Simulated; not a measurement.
# CF2SSi: where a starting geometry ends

The starting geometry of this gas-phase triplet was optimised with GFN2-xTB as a singlet.

```xyz
5

C    -0.1650    1.0789   -1.4538
F    -1.6363   -0.9199    0.0153
F    -1.9690   -0.9575   -2.3899
S     1.2022    1.8215   -1.6619
Si   -0.8289   -0.6037   -1.3268
```

Question: Predict what becomes of its bonds when it is optimised with B3LYP-D3(BJ)/def2-SVP.

Answer: It keeps its bonds.

The energy falls by 0.32 eV over 20 steps:

```tsv
step	E − E(last) (eV)
1	0.317
3	0.026
5	0.005
7	0.003
9	0.003
12	0.003
14	0.002
16	0.001
18	0.000
20	0.000
```

Final geometry (Å):

```yaml
atoms:
  - { symbol: C, position_ang: [0.0102, 0.8800, -1.6542] }
  - { symbol: F, position_ang: [-1.6140, -0.8668, 0.0949] }
  - { symbol: F, position_ang: [-2.0286, -0.9761, -2.4164] }
  - { symbol: S, position_ang: [1.1355, 1.9698, -1.5111] }
  - { symbol: Si, position_ang: [-0.9001, -0.5875, -1.3304] }
```

Frequencies at the end are all real (lowest 69 cm⁻¹). Open shells are spin-unrestricted. The triplet needn't be the ground state. Run with an electronic-structure code, 110 s on 1 thread of Arm Neoverse V1, with other jobs on the host.
